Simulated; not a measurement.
Cd44+, 4 electrons, occupied as [He] 2s2.

All-electron calculation, Dirac Kohn-Sham, PBE, spin-unpolarised, spherical densities, point nucleus. Program: a radial shooting solver on a logarithmic mesh with Libxc functionals.

Energy parts (hartree):
total: -2900.37588
kinetic: 3103.65375
electron-nucleus: -6081.74610
Hartree: 118.40830
exchange-correlation: -40.69184

Orbitals (lengths in bohr, moments of r in powers of bohr; <r^-3> diverges for s and p1/2; r(90%) holds 90 % of the orbital's charge):
orbital  occ.  eigenvalue (hartree)      <r>      <r^4>  r(90%)  <r^-3>
1s1/2       2             -1126.659  0.03025  3.950e-06  0.0542       -
2s1/2       2             -269.9062   0.1233  0.0005335   0.189       -

The highest occupied level is 2s1/2 at -7344.5 eV. For comparison, the ionisation energy in NIST's Atomic Spectra Database is 7414 eV (semi-empirical). In exact Kohn-Sham theory the highest level is minus the ionisation energy, but local and semilocal functionals leave it too shallow, through self-interaction and a potential that decays too fast; potentials with the right tail come closer. The density falls to 0.001 e/bohr^3 at r = 0.43 bohr. Summed over all electrons, <r^2> = 0.03823 bohr^2, which gives a Langevin (diamagnetic) susceptibility term of -0.0303 x 10^-6 cm^3/mol.

Time and hardware: the run behind this needed 0.02 s of wall time on one thread (processor not recorded).
